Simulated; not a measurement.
A made-up structure of CHBSSe, closed shell:

| atom | x (Å) | y (Å) | z (Å) |
| --- | --- | --- | --- |
| Se1 | -1.8364 | -1.0259 | 1.0846 |
| C2 | -0.5570 | -0.2508 | 0.1929 |
| B3 | 0.8033 | 0.2757 | -0.0847 |
| S4 | -0.3358 | 0.5274 | -1.4122 |
| H5 | -2.7027 | -1.4490 | 2.2467 |

It is relaxed with PBE-D4/def2-SVP and then PBE0-D4/def2-TZVP. Atoms count as bonded within 1.22 times the sum of their covalent radii (H–H: 0.88 Å). The end point is not checked to be a true minimum.

(1) Does its bonding change? (A judgement: the text doesn't fix the answer.)

Answers

(1) By the calculation: No: no bond forms or breaks.

Where it ends: The first stage lowers the energy by 2.74 eV in 11 steps. It ends as CHBSSe ([SeH][C]1[B][S]1):
```csv
atom,x (Å),y (Å),z (Å)
Se1,-2.3170,-1.0682,0.7062
C2,-0.7994,-0.2600,0.1241
B3,0.6398,0.2941,0.4367
S4,-0.3200,0.3086,-1.3350
H5,-1.8320,-1.1969,2.0953
```

Labels in which every atom is bracketed show which atoms are joined, not bond orders.

For scale, one of the runs: PBE0-D4/def2-TZVP relaxation, 153 basis functions, launched by `dft run in.yaml --threads 2 --pin off --events-out ev --progress --plain --max-ram 4352MiB`. Hardware: 2 CPU threads of an Arm Neoverse V1, shared host. Wall time about 32 s.
